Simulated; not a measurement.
The gradient vanishes at this geometry of disulfane.

```xyz
4

S     -1.0273    -0.0241     0.7107
S      1.0272     0.0235    -0.7106
H     -1.7158     0.0088    -0.4370
H      1.7158    -0.0081     0.4371
```
Charge 0, spin multiplicity 3.

Task: A frequency calculation with CAM-B3LYP/def2-TZVP, unrestricted follows. What does it show?

Result: Minimum. Harmonic wavenumbers (cm⁻¹): 311, 421, 486, 657, 2731, 2732. At this level the state lies 52.0 kcal/mol above the end found at multiplicity 1. At this point <S²> = 2.01.
